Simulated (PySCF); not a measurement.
C₂H₇BeN, singlet, at a GFN2-xTB geometry (such geometries of metal compounds can be far from the true shape).

The PySCF input:
```python
from pyscf import gto, scf, tdscf

mol = gto.Mole()
mol.atom = '''
    Be   -0.11578402    0.32485051    0.76229318
    C     0.76541758   -0.81983011   -0.20003131
    C     0.31125638   -0.74610291   -1.66763131
    H     0.64004237   -1.86051354    0.11172822
    H     1.84975495   -0.67983868   -0.20315391
    H     0.49114235    0.24308465   -2.08416703
    H    -0.75243229   -0.95647560   -1.76028290
    H     0.84911340   -1.46988633   -2.28336868
    N    -0.93417306    1.33411449    1.52890858
    H    -0.94617013    1.48254113    2.52499260
    H    -1.58914693    1.99848307    1.14869471
'''
mol.basis = '6-31g'
mol.verbose = 4
mol.build()

mf = scf.RHF(mol)
mf.kernel()
td = mf.TDHF()
td.nstates = 5
td.kernel()
td.analyze()
```

### Question
Estimate the dipole moment that PySCF with HF/6-31G, TDHF returns for this input.

### Answer
1.24 D

### Question
Estimate the nuclear repulsion energy that HF/6-31G, TDHF returns for this input.

### Answer
92.9165 Eh

### Question
Give the HOMO energy at the level HF/6-31G, TDHF.

### Answer
-10.49 eV

### Question
Estimate the total energy that HF/6-31G, TDHF returns for this input.

### Answer
-148.8811 Eh
